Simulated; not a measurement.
C3H4Si, SMILES `C#C[Si]C` (charge 0, multiplicity 1).

Cartesian coordinates (Å):
```xyz
8

C      2.3323    -0.0205    -0.7168
C      1.2982    -0.3231    -0.1590
Si    -0.1418    -0.9270     0.8250
C     -1.4870     0.0931    -0.0537
H      3.2359     0.2492    -1.2101
H     -1.2598     1.1617     0.0228
H     -2.4783    -0.0900     0.3617
H     -1.4994    -0.1434    -1.1231
```
Charge 0, multiplicity 1.

Question: Give the natural occupations of the active orbitals, the CASSCF energy and the corrected energy for frozen-core SC-NEVPT2@CASSCF(6e,6o)/cc-pVTZ // B3LYP-D3(BJ)/def2-TZVP.

Answer: 
```
Property                                          Value
-------------------  ----------------------------------
natural occupations  1.98, 1.94, 1.94, 0.06, 0.06, 0.02
CASSCF energy                              -404.9131 Ha
corrected energy                           -405.3694 Ha
```
